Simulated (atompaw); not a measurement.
Zr: PAW (atompaw) pseudisation with PBE, scalar-relativistic reference atom.

```json
{
 "Element": "Zr",
 "Generator": "atompaw 4.2.0.5",
 "Type": "PAW",
 "Functional": "PBE",
 "Relativity": "scalar-relativistic",
 "Frozen core": "[Kr]",
 "Valence charge": "4",
 "Reference configuration": "4d2 5s2 5p0",
 "Partial waves": "5s (bound): rc 3.00 bohr; 5s channel at 1.5 Ry: rc 3.00 bohr; 5p (bound, empty): rc 3.00 bohr; 5p channel at 0.75 Ry: rc 3.00 bohr; 4d (bound): rc 3.00 bohr; 4d channel at 0.4 Ry: rc 3.00 bohr",
 "Local potential": "troulliermartins scheme with l = 3 at 0 Ry, radius 2.80 bohr",
 "Core correction": "smooth core density matched at 1.75 bohr",
 "Augmentation charge": "sinc compensation charge, radius 2.25 bohr; PAW radius 3.00 bohr; waves and projectors: custom rrkj vanderbiltortho"
}
```

All-electron outer shells of the reference configuration (PBE, scalar-relativistic, ld1.x):

```csv
shell,level (eV),outermost node (bohr),outermost maximum (bohr)
4s,-54.50,0.55,1.08
4p,-32.46,0.56,1.17
5s,-4.44,1.47,3.15
4d,-3.60,0.58,1.59
5p,-1.47,1.70,4.15
```

Task: Is a potential produced?

Result: No. atompaw 4.2.0.5 stopped with "atompaw: The overlap operator has at least one negative eigenvalue!": the overlap operator built from these waves and projectors is not positive definite.

Time and hardware: the atompaw run behind this lasted 4.5 s of wall time on one thread (processor not recorded).
